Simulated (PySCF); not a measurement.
Species: C3H5F3O.
Cartesian coordinates in Å at the PBE0-D3(BJ)/def2-SVP level; atoms count from 1:
```
atom  x, y, z in Å
C1     1.7593   -0.5814    0.3467
O2     0.7407    0.3340    0.0221
C3    -0.4868   -0.2143   -0.1313
F4    -0.5619   -0.9714   -1.2774
C5    -1.5231    0.8940   -0.2430
F6    -1.6447    1.5037    0.9520
F7    -1.1451    1.8013   -1.1538
H8     1.9027   -1.3230   -0.4554
H9     1.5331   -1.1112    1.2904
H10    2.6843   -0.0058    0.4740
H11   -0.7581   -0.8838    0.7115
H12   -2.5016    0.4752   -0.5378
```

The closed-shell ground state was solved at several levels (PySCF, density fitting, gas phase, non-relativistic).

| level | basis functions | total energy (Eh) | HOMO (eV) | LUMO (eV) | gap (eV) | dipole (D) |
| --- | --- | --- | --- | --- | --- | --- |
| BLYP/pcSseg-1 | 144 | -491.9364 | -6.98 | 0.55 | 7.53 | 2.38 |
| B3LYP/pcJ-0 | 106 | -491.0533 | -8.40 | 2.30 | 10.70 | 2.92 |
| B97-2/pcSseg-1 | 144 | -491.8633 | -8.49 | 1.43 | 9.92 | 2.59 |
| PBE0/STO-3G | 40 | -484.7972 | -4.75 | 7.84 | 12.59 | 1.64 |
| mPW1PW91/pcSseg-1 | 144 | -491.9024 | -8.82 | 1.43 | 10.25 | 2.63 |

Task: Estimate the row for LC-wPBE/pcSseg-1, a basis of 144 functions; the other rows only guide the guess.

Result: Total energy -491.7533 Eh, HOMO -11.57 eV, LUMO 3.61 eV, gap 15.18 eV, dipole 2.70 D.

Task: Over all these levels, which gives the widest orbital gap and which the narrowest?

Result: LC-wPBE/pcSseg-1 (range-separated hybrid) has the widest, 15.18 eV, and BLYP/pcSseg-1 (GGA) the narrowest, 7.53 eV. The two share the basis. From the narrowest to the widest the HOMO moves by -4.59 eV and the LUMO by +3.06 eV.

Task: In the pcSseg-1 basis, how does the gap go with the fixed share of exact exchange?

Result: BLYP (0 %) 7.53 eV; B97-2 (21 %) 9.92 eV; mPW1PW91 (25 %) 10.25 eV. Each rise in the share widens the gap here.

Task: How far do the dipole and the HOMO energy spread over the levels?

Result: The dipole runs from 1.64 to 2.92 D (mean 2.48 D) and the HOMO from -11.57 to -4.75 eV.

One conformer stands for the species.

Wall time of the runs with 12 atoms in the input: PBE0/STO-3G NMR shielding, 3 s; mPW1PW91/pcSseg-1 NMR shielding, 12 s; B97-2/pcSseg-1 NMR shielding, 12 s; BLYP/pcSseg-1 NMR shielding, 16 s; LC-wPBE/pcSseg-1 NMR shielding, 20 s; B3LYP/pcJ-0 indirect spin-spin coupling, 23 s. They ran on one thread of Arm Neoverse N1 or Arm Neoverse V2. Each time covers all that its run computed. The hosts were shared with other jobs.
